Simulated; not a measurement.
Results of a calculation; reference values are marked as such.
Pa74+, 17 electrons, occupied as [Ne] 3s2 3p5.

Code: a radial shooting solver on a logarithmic mesh with Libxc functionals. Model: non-relativistic Kohn-Sham, TPSS, spin-polarised, spherical densities, point nucleus; open shells are filled with parallel spins first (spin-orbit coupling, left out, can overturn this in heavy ions); meta-GGA in the generalised Kohn-Sham scheme; relativity is left out, which matters for an element this heavy.

Energy parts (Ry):
part                       energy
total                 -36647.9003
kinetic                36646.2680
electron-nucleus      -76113.3067
Hartree                 3209.7222
exchange-correlation    -390.5837

Orbitals (lengths in bohr, moments of r in powers of bohr; <r^-3> diverges for s and p1/2):
| orbital | occ. | eigenvalue (Ry) | <r^-3> | <r> | <r^4> | <1/r> |
|---|---|---|---|---|---|---|
| 1s up | 1 | -7687.745 | - | 0.01661 | 3.419e-07 | 90.47 |
| 1s down | 1 | -7687.425 | - | 0.01661 | 3.419e-07 | 90.47 |
| 2s up | 1 | -1698.188 | - | 0.06883 | 0.00005080 | 21.68 |
| 2s down | 1 | -1698.033 | - | 0.06882 | 0.00005076 | 21.68 |
| 2p up | 3 | -1661.992 | 27690 | 0.05804 | 0.00003136 | 21.66 |
| 2p down | 3 | -1661.691 | 27680 | 0.05804 | 0.00003135 | 21.66 |
| 3s up | 1 | -699.4465 | - | 0.1614 | 0.001263 | 9.172 |
| 3s down | 1 | -698.5475 | - | 0.1615 | 0.001266 | 9.166 |
| 3p up | 3 | -685.0276 | 7335 | 0.1519 | 0.001058 | 9.123 |
| 3p down | 2 | -684.1002 | 7330 | 0.1520 | 0.001060 | 9.120 |

The highest occupied level is 3p down at -9307.7 eV. Virial ratio -V/T = 2.00004. For comparison, the ionisation energy in NIST's Atomic Spectra Database is 9620 eV (theoretical). In exact Kohn-Sham theory the highest level is minus the ionisation energy, but local and semilocal functionals leave it too shallow, through self-interaction and a potential that decays too fast; potentials with the right tail come closer. The density falls to 0.001 e/bohr^3 at r = 0.48 bohr. The spin density at the nucleus is 8.75 e/bohr^3 (1s -5.76, 2s 2.19, 3s 12.32).

The calculation behind this took 0.12 s (wall time) on one thread (processor not recorded).
